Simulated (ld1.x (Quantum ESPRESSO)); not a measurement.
**Building the PAW potential for bromine (PW91, fully relativistic).**

```
Element                 : Br
Generator               : ld1.x (Quantum ESPRESSO) 7.5
Type                    : PAW
Functional              : PW91
Relativity              : fully relativistic
Frozen core             : [Ar] 3d10
Valence charge          : 7
Reference configuration : 4s2 4p4 (charge +1)
Partial waves           : 4s (bound): rcut 1.00, rcutus 1.40 bohr; 4s channel at -1.35 Ry: rcut 1.00, rcutus 1.40 bohr; 4p (bound): rcut 1.45, rcutus 1.80 bohr; 4p channel at 0.8 Ry: rcut 1.45, rcutus 1.80 bohr
Local potential         : all-electron potential smoothed inside 1.30 bohr (lloc = -1)
Core correction         : a·sin(br)/r model core inside 1.05 bohr
Augmentation charge     : GAUSS, radius 0.95 bohr
```

Open shells are filled in proportion to 2j + 1 (rel_dist='average').

All-electron outer shells of the reference configuration (PW91, scalar-relativistic, ld1.x):

```tsv
shell	level (eV)	outermost node (bohr)	outermost maximum (bohr)
4s	-30.48	0.67	1.41
4p	-17.53	0.70	1.62
```

Question: Does this generation succeed?

Answer: No. ld1.x (Quantum ESPRESSO) 7.5 stopped with "new_paw_hamiltonian: negative rho": the spherical valence density built from the smooth waves and the augmentation charge turned negative at some radius.

The calculation behind this lasted 0.13 s of wall time on one thread (processor not recorded).
